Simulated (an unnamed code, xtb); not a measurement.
Final energies of Ge(OMe)4, multiplicity 1 in kcal/mol relative to the start "ligands placed rigidly round Ge3: seesaw", each level at its own relaxed geometry (xtb for GFN2-xTB, else the unnamed code in def2-SVP; the unnamed code runs restricted). An optimiser finds the nearest stationary point, so a lower structure may exist.

The structure taken as zero, at PBE0/def2-SVP:

```xyz
21

C     -0.0128    -0.9027     2.6192
O     -0.5694    -0.9938     1.3292
Ge    -0.0005     0.0009     0.0015
O     -0.6863    -0.6818    -1.4614
C     -0.7128    -2.0703    -1.6930
O      1.7512    -0.0035     0.0919
C      2.5364     0.8942    -0.6564
O     -0.4969     1.6826     0.0450
C     -1.8107     2.0786    -0.2702
H     -0.3418     0.0121     3.1440
H      1.0903    -0.9118     2.5981
H     -0.3565    -1.7713     3.2019
H     -1.3809    -2.2613    -2.5469
H     -1.0922    -2.6304    -0.8216
H      0.2878    -2.4629    -1.9482
H      2.5687     0.6178    -1.7256
H      2.1705     1.9321    -0.5783
H      3.5645     0.8575    -0.2644
H     -2.1737     1.6125    -1.2019
H     -2.5193     1.8304     0.5403
H     -1.8156     3.1714    -0.4033
```
Charge 0, spin multiplicity 1.

Some of these ends are very flat (a mode under 20 cm⁻¹), so their symmetry is not resolved and earns no star.

| start | ends at PBE0 as | GFN2-xTB | PBE | PBE0 |
|---|---|---|---|---|
| ligands placed rigidly round Ge3: square planar | same bonds, tetrahedral (S4); against the zero: another conformation or arrangement | 0.0 | 1.5 | … |
| ligands placed rigidly round Ge3: seesaw | same bonds, tetrahedral (S4) | 0.0 | 0.0 | 0.0 |

### Question
Estimate the withheld PBE0 energies.

### Answer

- ligands placed rigidly round Ge3: square planar, PBE0: 2.0
